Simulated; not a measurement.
Values are calculated unless marked as measured or tabulated.
The erbium ion Er4+, 64 electrons, occupied as [Kr] 4d10 4f10 5s2 5p5 6s1 (not the ground configuration). Level of theory: scalar-relativistic Kohn-Sham, HCTH/407, spin-polarised, spherical densities, point nucleus; open shells are filled with parallel spins first (spin-orbit coupling, left out, can overturn this in heavy ions) (a radial shooting solver on a logarithmic mesh with Libxc functionals).

Local quantities along the radius. ELF = 1/(1 + alpha^2) is the electron localisation function; alpha = (tau - tau_W)/tau_unif compares the Pauli kinetic energy density with that of the uniform gas (summed over spins); s = |grad rho|/(2 (3 pi^2)^(1/3) rho^(4/3)) is the reduced gradient; -r V(r) is the screened charge that the Kohn-Sham potential of spin up presents (atomic units); r v_xc is r times the local exchange-correlation potential of spin up (hartree bohr). tau is taken from the large components.

| r (bohr) | ELF | alpha | s | -r V(r) | r v_xc |
|---|---|---|---|---|---|
| 0.001799 | 0.999 | 0.02675 | 0.6672 | 67.28 | -0.1225 |
| 0.002419 | 0.999 | 0.03013 | 0.6110 | 67.03 | -0.1592 |
| 0.003253 | 0.999 | 0.03574 | 0.5772 | 66.70 | -0.2042 |
| 0.004373 | 0.998 | 0.04529 | 0.5631 | 66.26 | -0.2575 |
| 0.005832 | 0.996 | 0.06174 | 0.5679 | 65.69 | -0.3166 |
| 0.007841 | 0.991 | 0.09414 | 0.5924 | 64.92 | -0.3822 |
| 0.01054 | 0.974 | 0.1631 | 0.6371 | 63.92 | -0.4469 |
| 0.01417 | 0.905 | 0.3244 | 0.6948 | 62.65 | -0.5000 |
| 0.01906 | 0.670 | 0.7019 | 0.7237 | 61.02 | -0.5273 |
| 0.02562 | 0.375 | 1.292 | 0.6135 | 58.98 | -0.5471 |
| 0.03445 | 0.366 | 1.317 | 0.3693 | 56.52 | -0.6473 |
| 0.04631 | 0.612 | 0.7954 | 0.2820 | 53.54 | -0.7816 |
| 0.06227 | 0.743 | 0.5876 | 0.3765 | 49.98 | -0.9087 |
| 0.08372 | 0.575 | 0.8604 | 0.4878 | 45.84 | -0.9598 |
| 0.1126 | 0.341 | 1.389 | 0.3547 | 41.16 | -0.9904 |
| 0.1513 | 0.573 | 0.8635 | 0.2183 | 36.10 | -1.161 |
| 0.2018 | 0.734 | 0.6024 | 0.3919 | 30.95 | -1.296 |
| 0.2714 | 0.391 | 1.248 | 0.5727 | 25.58 | -1.193 |
| 0.3648 | 0.342 | 1.388 | 0.1919 | 20.40 | -1.270 |
| 0.4905 | 0.709 | 0.6403 | 0.2768 | 15.55 | -1.504 |
| 0.6595 | 0.590 | 0.8328 | 0.5319 | 11.52 | -1.465 |
| 0.8866 | 0.343 | 1.385 | 0.5979 | 8.643 | -1.277 |
| 1.192 | 0.494 | 1.013 | 0.6101 | 6.834 | -1.224 |
| 1.603 | 0.475 | 1.051 | 1.023 | 5.677 | -1.031 |
| 2.155 | 0.184 | 2.108 | 1.456 | 4.950 | -0.7230 |
| 2.897 | 0.540 | 0.9238 | 1.809 | 4.750 | -0.6927 |
| 3.895 | 0.949 | 0.2329 | 4.090 | 4.292 | -0.2851 |
| 5.237 | 0.993 | 0.08402 | 12.98 | 4.577 | -0.5763 |
| 7.04 | 0.996 | 0.05943 | 71.82 | 4.225 | -0.2248 |

On this mesh the ELF has minima near r = 0.030, 0.11, 0.32, 0.89, 2.2 bohr, which separate the shells, and maxima near 0.062 (0.74), 0.20 (0.73), 0.49 (0.71), 1.4 (0.55).

Self-consistent cycle (total energy in hartree, residual of the potential): 1: -13067.07676, 2e+01; 2: -13084.95607, 8e+00; 3: -13089.33973, 1e+00; 4: -13089.28345, 1e+00; 5: -13089.52551, 3e-02; 6: -13089.52945, 1e-02; 7: -13089.52961, 7e-03; 8: -13089.52965, 6e-03; 9: -13089.52966, 2e-03; 10: -13089.52966, 4e-05; 11: -13089.52966, 1e-04; 12: -13089.52966, 1e-05; 13: -13089.52966, 5e-07; 14: -13089.52966, 2e-07; 15: -13089.52966, 7e-08; 16: -13089.52966, 1e-08.

Timing: the run behind this took 0.47 s (wall time) on one thread (processor not recorded).
